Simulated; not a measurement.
Gas-phase electronic energies from the program, PBE0-D4/def2-TZVP geometries. CCSD(T)/CBS is the MP2 limit (def2-TZVPP, def2-QZVPP) plus CCSD(T) − MP2 in def2-TZVPP, frozen cores. This one scheme is used for every species. DFT in def2-TZVPP. B3LYP here is the variant with VWN-RPA as its local correlation; programs differ in this. HSE06 is defined as in plane-wave codes. Each species was taken in one conformer, which may not be the lowest.

Consider the ligand exchange at the Si–Cl bond: `OC(O)[SiH2]Cl` + NH₃ → `N[SiH2]C(O)O` + HCl.

```csv
level,ΔE (kJ/mol),difference from CCSD(T)/CBS
LDA (SPW92),30.3,-10.8
PBE-D4,42.4,1.3
revPBE-D4,41.8,0.7
BLYP-D4,39.6,-1.5
r2SCAN-D4,42.7,1.6
B97M-V,44.2,3.1
PBE0-D4,42.8,1.7
B3LYP-D4,40.2,-0.9
r2SCANh-D4,42.8,1.7
r2SCAN0-D4,42.7,1.6
HSE06-D4,43.2,2.1
BHLYP-D4,41.4,0.3
ωB97X-V,40.5,-0.6
ωB97M-V,40.1,-1.0
B2PLYP,40.8,-0.3
PBE-QIDH,41.9,0.8
PBE,43.5,2.4
BLYP,42.4,1.3
r2SCAN,43.1,2.0
PBE0,43.6,2.5
B3LYP,41.7,0.6
r2SCANh,43.0,1.9
r2SCAN0,43.0,1.9
HSE06,43.8,2.7
CAM-B3LYP,37.0,-4.1
LC-ωPBE,38.8,-2.3
RPA@PBE/def2-TZVPP,36.0,-5.1
HF/def2-SVP,44.2,3.1
MP2/def2-SVP,36.0,-5.1
CCSD/def2-SVP,35.9,-5.2
CCSD(T)/def2-SVP,35.3,-5.8
HF/def2-TZVPP,46.5,5.4
MP2/def2-TZVPP,40.0,-1.1
SCS-MP2/def2-TZVPP,39.7,-1.4
CCSD/def2-TZVPP,37.8,-3.3
CCSD(T)/def2-TZVPP,37.4,-3.7
HF/def2-QZVPP,46.6,5.5
MP2/def2-QZVPP,42.1,1.0
SCS-MP2/def2-QZVPP,41.8,0.7
CCSD/CBS(def2),41.5,0.4
CCSD(T)/CBS,41.1,0
```

Largest T1 diagnostic among the species: 0.012.

At CCSD(T), def2-SVP lies −5.8 kJ/mol from the extrapolated value and def2-TZVPP −3.7 kJ/mol. Leaving LDA and LC-ωPBE aside and taking each functional with its dispersion term where it has one, the values, not all of them listed here, spread over 7.8 kJ/mol, from CAM-B3LYP-D4 to B97M-V. LDA lies −13.1 kJ/mol from PBE without D4.

CCSD(T)/CBS has its own doubt, a few kJ/mol and more with outer-core shells, so smaller differences from it don't rank the levels.

Wall-clock times of runs on species here (2 to 12 atoms): BLYP-D4/def2-TZVPP single point (4 runs), 0.2 to 2 s each; BHLYP-D4/def2-TZVPP single point (4 runs), 0.25 to 3.2 s each; B3LYP-D4/def2-TZVPP single point (4 runs), 0.25 to 4.4 s each; r2SCAN-D4/def2-TZVPP single point (4 runs), 0.6 to 4.6 s each; wB97M-V/def2-TZVPP single point (4 runs), 0.8 to 11 s each; CCSD(T)/def2-TZVPP single point (4 runs), 0.25 s to 3.2 min each. They ran on 2 to 4 threads of AMD EPYC 7R13 or Arm Neoverse V2 (where recorded). Some hosts were shared with other jobs. The program was a development build.
